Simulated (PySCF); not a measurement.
This PySCF input asks for the NMR shieldings of SMILES BC1([C@H](Br)C(C)C)CC1, C₇H₁₄BBr; the geometry comes from GFN2-xTB.

```python
import basis_set_exchange as bse
import numpy as np
from pyscf import gto, dft
from pyscf.prop import nmr

atoms = """
B    -1.527082   -0.924473    1.337378
C    -1.235807   -0.065349    0.088856
C    -0.045348   -0.389758   -0.789672
Br   -0.413780   -2.124113   -1.683120
C     1.294855   -0.469749   -0.058545
C     2.444608   -0.715710   -1.033086
C     1.541671    0.824781    0.717677
C    -1.664720    1.399749    0.075288
C    -2.468101    0.418418   -0.682086
H    -2.410453   -0.619573    2.039601
H    -0.897960   -1.876647    1.586377
H     0.030412    0.318336   -1.620700
H     1.254875   -1.298754    0.655066
H     2.311213   -1.651635   -1.570158
H     2.510477    0.092856   -1.759536
H     3.387043   -0.767184   -0.493207
H     2.499475    0.767350    1.229123
H     0.766236    0.990919    1.461004
H     1.568249    1.678192    0.042440
H    -2.071562    1.808728    0.987368
H    -1.040930    2.091944   -0.471167
H    -2.398581    0.404006   -1.760557
H    -3.439544    0.134650   -0.308598
"""
names = dict.fromkeys(["B", "C", "Br", "H"], "pcSseg-1")
basis = {el: gto.basis.parse(bse.get_basis(n, elements=[el], fmt="nwchem")) for el, n in names.items()}
mol = gto.M(atom=atoms, basis=basis, charge=0, verbose=0)
mf = dft.RKS(mol, xc="PBE0")
mf.grids.level = 2
mf.grids.alignment = dft.numint.BLKSIZE   # the property module wants whole blocks of grid points
mf.conv_tol = 1e-9
mf.kernel()

calc = nmr.RKS(mf)   # GIAO
C = mf.mo_coeff
Co = C[:, mf.mo_occ > 0]
resp = mf.gen_response(singlet=True, hermi=2)
def vind(x):   # induced exchange potential for any number of trial vectors
    d = np.einsum("pi,xij,qj->xpq", C, 2 * x.reshape(-1, C.shape[1], Co.shape[1]), Co, optimize=True)
    return np.einsum("xpq,pi,qj->xij", resp(d - d.transpose(0, 2, 1)), C, Co, optimize=True).ravel()
mo1, _ = nmr.rhf.solve_mo1(calc, with_cphf=vind)
sigma = calc.kernel(mo1)
for i, s in enumerate(sigma):   # ppm
    w = np.linalg.eigvalsh((s + s.T) / 2)
    print("%2d %-2s iso %8.1f  s11 %8.1f  s22 %8.1f  s33 %8.1f" % (i, mol.atom_pure_symbol(i), w.mean(), *w))
```

Q: What are the results?

A: 
```
 0 B  iso     15.3  s11    -60.4  s22    -18.0  s33    124.3
 1 C  iso    147.9  s11     80.0  s22    165.9  s33    197.8
 2 C  iso     99.7  s11     58.2  s22    115.7  s33    125.2
 3 Br iso   2084.9  s11   1540.7  s22   1774.6  s33   2939.5
 4 C  iso    144.8  s11    130.9  s22    141.9  s33    161.6
 5 C  iso    161.5  s11    146.8  s22    151.4  s33    186.4
 6 C  iso    163.1  s11    151.3  s22    156.3  s33    181.7
 7 C  iso    157.7  s11    125.8  s22    164.1  s33    183.1
 8 C  iso    163.9  s11    127.5  s22    174.9  s33    189.1
 9 H  iso     24.8  s11     17.5  s22     27.6  s33     29.5
10 H  iso     23.6  s11     14.7  s22     26.4  s33     29.7
11 H  iso     29.0  s11     26.1  s22     28.6  s33     32.2
12 H  iso     29.2  s11     26.0  s22     28.7  s33     33.0
13 H  iso     29.4  s11     22.8  s22     31.6  s33     34.0
14 H  iso     31.1  s11     27.8  s22     28.7  s33     36.9
15 H  iso     30.6  s11     26.0  s22     27.7  s33     38.2
16 H  iso     30.6  s11     25.7  s22     28.1  s33     38.1
17 H  iso     30.4  s11     24.8  s22     31.7  s33     34.8
18 H  iso     31.2  s11     27.4  s22     29.7  s33     36.5
19 H  iso     30.1  s11     24.5  s22     25.9  s33     40.0
20 H  iso     30.5  s11     25.7  s22     29.6  s33     36.4
21 H  iso     30.5  s11     25.1  s22     29.7  s33     36.7
22 H  iso     30.3  s11     24.6  s22     26.2  s33     40.2
```

These numbers come from an equivalent density-fitted implementation of the same equations, which agrees with the script to about 0.01 ppm for H and up to a few tenths of a ppm for heavy atoms, so last digits may differ.

Relativistic effects, spin–orbit coupling among them, are left out; they matter for Br and for the light atoms bonded to it.

Size and cost of the density-fitted run: 247 basis functions, 2.4 min wall time on 1 thread of an Arm Neoverse N1, shared host; peak memory 1.1 GiB.
